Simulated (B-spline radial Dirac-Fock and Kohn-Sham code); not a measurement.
# Compton profile of At³⁵⁺

System: At³⁵⁺ in the configuration [Kr] 4d10 4f4.

The run's input, task.json:

```json
{"items": [{
  "Z": 85,
  "q": 35,
  "cfg": [[1, 0, 2], [2, 0, 2], [2, 1, 6], [3, 0, 2], [3, 1, 6], [3, 2, 10], [4, 0, 2], [4, 1, 6], [4, 2, 10], [4, 3, 4]],
  "A": 210,
  "rrms": 5.5391,
  "do": ["scatter"],
  "s": [0.0, 0.05, 0.1, 0.15, 0.2, 0.25, 0.3, 0.35, 0.4, 0.45, 0.5, 0.6, 0.7, 0.8, 0.9, 1.0, 1.1, 1.2, 1.4, 1.6, 1.8, 2.0, 2.5, 3.0, 3.5, 4.0, 5.0, 6.0],
  "pz": [0, 0.1, 0.15, 0.21, 0.31, 0.45, 0.65, 0.95, 1.4, 2.0, 2.9, 4.2, 6.2, 9.0, 13.0, 19.0, 28.0, 40.0, 59.0, 85.0, 120.0],
  "hv_scatter": [2000, 5000, 8047.8, 10000, 20000, 50000, 100000, 500000]
}]}
```

Launch: `python xray_run.py task.json out`

Model: the impulse approximation on relativistic Hartree-Fock (Dirac-Fock) wave functions, averaged over the configuration. Program: a B-spline atomic structure program. pz is in atomic units of momentum; subshell profiles are per electron, for a selection of subshells; open shells are spread over both j values by their weights.

```csv
pz,J total,J 4s1/2,J 4d3/2,J 4f5/2,J 4f7/2
0,2.341,0.122,0.0604,0.0464,0.0468
0.65,2.331,0.118,0.0604,0.0464,0.0468
0.95,2.320,0.113,0.0604,0.0464,0.0468
1.4,2.295,0.104,0.0604,0.0464,0.0468
2,2.246,0.0878,0.0603,0.0464,0.0468
2.9,2.137,0.0619,0.0597,0.0464,0.0468
4.2,1.909,0.0320,0.0560,0.0458,0.0462
6.2,1.464,0.0150,0.0410,0.0418,0.0421
9,0.9376,0.0135,0.0160,0.0286,0.0285
13,0.5531,0.00522,0.00345,0.0113,0.0110
19,0.2916,0.00145,0.00268,0.00207,0.00198
28,0.1255,0.000893,0.00109,0.000176,0.000162
40,0.05009,0.000130,0.000199,1.06e-05,9.23e-06
59,0.01695,4.47e-05,1.66e-05,< 1e-6,< 1e-6
85,0.005904,3.03e-05,1.13e-06,< 1e-6,< 1e-6
120,0.002006,1.16e-05,< 1e-6,< 1e-6,< 1e-6
```

J(0) = 2.341. The 4d5/2 subshell gives the largest part, 16 %.

Mean momentum ⟨p⟩ by subshell (a.u.): 1s1/2 96.3, 2s1/2 34.3, 2p1/2 44.8, 2p3/2 37.7, 3s1/2 17.3, 3p1/2 20.6, 3p3/2 18.5, 3d3/2 22.2, 3d5/2 21.5, 4s1/2 9.76, 4p1/2 11.0, 4p3/2 10.2, 4d3/2 11.5, 4d5/2 11.2, 4f5/2 12.4, 4f7/2 12.3.

Values without a named source are computed, but for edge energies of neutral atoms, which are taken from tables.
